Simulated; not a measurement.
Values are calculated unless marked as measured or tabulated.
All-electron atom: neutral cadmium in [Kr] 4d10 5s2. Level of theory: scalar-relativistic Kohn-Sham, PBEsol, spin-polarised, spherical densities, point nucleus (a radial shooting solver on a logarithmic mesh with Libxc functionals).

Normalised radial functions P(r) = r R(r), r in bohr:

r	4p	5p
0.001934	0.0027	0.0005
0.002251	0.0035	0.0006
0.002621	0.0046	0.0008
0.003051	0.0060	0.0011
0.003552	0.0079	0.0014
0.004135	0.0103	0.0018
0.004814	0.0134	0.0024
0.005604	0.0176	0.0031
0.006577	0.0232	0.0041
0.007656	0.0301	0.0053
0.008913	0.0390	0.0068
0.01038	0.0503	0.0088
0.01208	0.0646	0.0113
0.01406	0.0823	0.0144
0.01637	0.1042	0.0183
0.01906	0.1307	0.0229
0.02237	0.1641	0.0288
0.02604	0.2009	0.0352
0.03031	0.2422	0.0425
0.03529	0.2865	0.0502
0.04108	0.3313	0.0581
0.04782	0.3724	0.0652
0.05568	0.4041	0.0708
0.06481	0.4190	0.0733
0.07606	0.4067	0.0710
0.08855	0.3594	0.0625
0.1031	0.2703	0.0467
0.12	0.1374	0.0232
0.1397	-0.0340	-0.0071
0.1626	-0.2281	-0.0411
0.1893	-0.4178	-0.0741
0.2204	-0.5673	-0.0996
0.2587	-0.6381	-0.1104
0.3011	-0.5894	-0.0995
0.3506	-0.4130	-0.0655
0.4081	-0.1216	-0.0114
0.4751	0.2434	0.0541
0.5531	0.6177	0.1176
0.6439	0.9304	0.1637
0.7496	1.1224	0.1792
0.8797	1.1640	0.1541
1.024	1.0638	0.0923
1.192	0.8721	0.0023
1.388	0.6447	-0.1034
1.616	0.4300	-0.2113
1.881	0.2579	-0.3104
2.19	0.1380	-0.3923
2.549	0.0652	-0.4513
2.992	0.0255	-0.4850
3.483	0.0088	-0.4886
4.054	0.0026	-0.4656
4.72	0.0006	-0.4211
5.495	0.0001	-0.3624
6.397	0.0000	-0.2955
7.447	0.0000	-0.2263
8.669	0.0000	-0.1613
10.17	0.0000	-0.1039
11.84	0.0000	-0.0631
13.79	0.0000	-0.0351
16.05	0.0000	-0.0178

4p: eigenvalue -66.893 eV, 2 radial nodes at r = 0.136, 0.430 bohr, <r> = 0.960 bohr, 90 % of the charge inside 1.42 bohr. 5p (empty): eigenvalue -1.143 eV, 3 radial nodes at r = 0.135, 0.420, 1.20 bohr, <r> = 4.51 bohr, 90 % of the charge inside 7.26 bohr.

The calculation behind this took 0.32 s of wall time on one thread (processor not recorded).
